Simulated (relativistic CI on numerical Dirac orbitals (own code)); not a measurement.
Electric-dipole lines of Ds VI

Calculated at this level of theory: Dirac-Coulomb-Breit CI, KLI orbitals optimised for each configuration, QED by a radiative potential, valence Slater integrals scaled by 0.85, P86 correlation energy added to each configuration (own radial code, finite nucleus).

Configurations in the expansion (outside the closed core [Xe] 4f14 5d10 5f14): 6s2.6p6.6d5, 6s2.6p6.6d4.7s, 6s2.6p6.6d4.7p, 6s2.6p6.6d4.6f, 6s2.6p6.6d3.7s.7p, 6s2.6p6.6d4.6g, 6s2.6p6.6d4.8s, 6s2.6p6.6d4.7d, 6s2.6p5.6d6, 6s2.6p6.6d4.8p, 6s2.6p6.6d3.6f.7s, 6s2.6p6.6d4.7f, 6s2.6p6.6d4.9s, 6s2.6p6.6d4.8d, 6s2.6p6.6d4.5g, 6s2.6p6.6d4.9p, 6s2.6p6.6d3.5g.6f, 6s.6p6.6d6, 6s2.6p6.6d3.7s2, 6s2.6p6.6d2.7s2.7p, 6s2.6p6.6d2.6f.7s2, 6s2.6p6.6d2.6g.7s2, 6s2.6p6.6d2.7s2.8s, 6s2.6p6.6d2.7s2.7d, 6s2.6p6.6d3.7p2, 6s2.6p6.6d2.7s.7p2, 6s2.6p6.6d2.7p3, 6s2.6p6.6d2.6f.7p2, 6s2.6p6.6d2.6g.7p2, 6s2.6p6.6d2.7p2.8s, 6s2.6p6.6d2.7p2.7d. Double excitations out of closed p, d and f shells are left out; levels of such configurations are missing from the list, as are those of other unlisted configurations, and high levels can miss mixing partners.

| λ vac (nm) | Lower | Upper | A (s⁻¹) | gf | Branching (%) |
| --- | --- | --- | --- | --- | --- |
| 37.267 | 6s2.6p6.6d5 6S_5/2 [1] | 6s2.6p6.6d4.6f 4G°_7/2 [376] | 4.05e+09 | 6.75e-01 | 56.0 |
| 56.014 | 6s2.6p6.6d5 4D_7/2 [14] | 6s2.6p6.6d4.7p 4P°_5/2 [236] | 5.70e+09 | 1.61e+00 | 50.5 |
| 56.133 | 6s2.6p6.6d5 2I_13/2 [20] | 6s2.6p6.6d4.7p 2H°_11/2 [262] | 7.67e+09 | 4.35e+00 | 65.6 |
| 56.606 | 6s2.6p6.6d5 2D_5/2 [11] | 6s2.6p6.6d4.7p 6P°_5/2 [215] | 4.89e+09 | 1.41e+00 | 44.6 |
| 56.822 | 6s2.6p6.6d5 4G_11/2 [6] | 6s2.6p6.6d4.7p 2G°_9/2 [192] | 6.02e+09 | 2.92e+00 | 48.1 |
| 57.009 | 6s2.6p6.6d5 4G_7/2 [5] | 6s2.6p6.6d4.7p 4F°_5/2 [185] | 3.74e+09 | 1.09e+00 | 33.2 |
| 57.038 | 6s2.6p6.6d5 6S_5/2 [2] | 6s2.6p6.6d4.7p 6P°_3/2 [166] | 5.17e+09 | 1.01e+00 | 48.3 |
| 57.384 | 6s2.6p6.6d5 6S_5/2 [1] | 6s2.6p6.6d4.7p 2D°_3/2 [145] | 4.29e+09 | 8.47e-01 | 42.4 |
| 57.596 | 6s2.6p6.6d5 2I_13/2 [20] | 6s2.6p6.6d4.7p 2I°_13/2 [246] | 4.68e+09 | 3.26e+00 | 50.0 |
| 57.927 | 6s2.6p6.6d5 4G_9/2 [8] | 6s2.6p6.6d4.7p 2F°_7/2 [191] | 4.30e+09 | 1.73e+00 | 41.4 |
| 64.383 | 6s2.6p6.6d5 4P_1/2 [4] | 6s2.6p6.6d3.7s.7p 4D°_3/2 [149] | 4.16e+09 | 1.03e+00 | 52.2 |
| 66.884 | 6s2.6p6.6d5 4P_1/2 [4] | 6s2.6p6.6d4.7p 2D°_3/2 [145] | 3.05e+09 | 8.17e-01 | 30.1 |
| 66.971 | 6s2.6p6.6d4.7s 4H_13/2 [50] | 6s2.6p6.6d3.7s.7p 4I°_13/2 [273] | 4.50e+09 | 4.24e+00 | 67.5 |
| 67.921 | 6s2.6p6.6d5 6S_5/2 [1] | 6s2.6p6.6d4.7p 4P°_5/2 [112] | 3.03e+09 | 1.26e+00 | 65.1 |
| 67.952 | 6s2.6p6.6d5 6S_5/2 [2] | 6s2.6p6.6d4.7p 4H°_7/2 [127] | 1.28e+09 | 7.08e-01 | 37.5 |
| 68.430 | 6s2.6p6.6d5 6S_5/2 [1] | 6s2.6p6.6d4.7p 4D°_7/2 [110] | 2.53e+09 | 1.42e+00 | 62.2 |
| 68.843 | 6s2.6p6.6d5 4G_11/2 [6] | 6s2.6p6.6d4.7p 2H°_11/2 [141] | 2.98e+09 | 2.54e+00 | 53.9 |
| 70.892 | 6s2.6p6.6d4.7s 4H_13/2 [50] | 6s2.6p6.6d4.7p 4I°_15/2 [245] | 6.03e+09 | 7.26e+00 | 98.0 |
| 70.929 | 6s2.6p6.6d4.7s 4H_11/2 [46] | 6s2.6p6.6d4.7p 4I°_13/2 [237] | 3.67e+09 | 3.88e+00 | 69.3 |
| 71.131 | 6s2.6p6.6d4.7s 2I_13/2 [74] | 6s2.6p6.6d4.7p 2K°_15/2 [321] | 5.83e+09 | 7.07e+00 | 94.2 |

Terms are leading LS components. Brackets give the number of a level in order of energy, since labels repeat. The list gives strong lines, with weight on those to low levels, without lines whose two gauges differ by over a factor of 2.5, among the lowest 400 of 10940 levels, so that lines to higher ones, which can be the strongest, are missing. Levels whose partners in the same complex of configurations lie outside the list can be far off, and so can their lines. Rates are taken at the computed energies, electric ones in the length gauge.

At this charge configurations can still be misplaced by up to about 7 % of their energy. Levels and lines within the n = 5 or 6 shells can be off by up to 10 % or somewhat more, and those that change n by about 2 %, since core polarisation is missing.

LS names give the leading component of a level, which can be under half, so a name can repeat, a term be missing and a line seem to break the LS rules.

Time and hardware: the run behind this took 16 s of wall time on one thread of AMD EPYC 7B13 (Zen 3). The host was shared with other jobs.
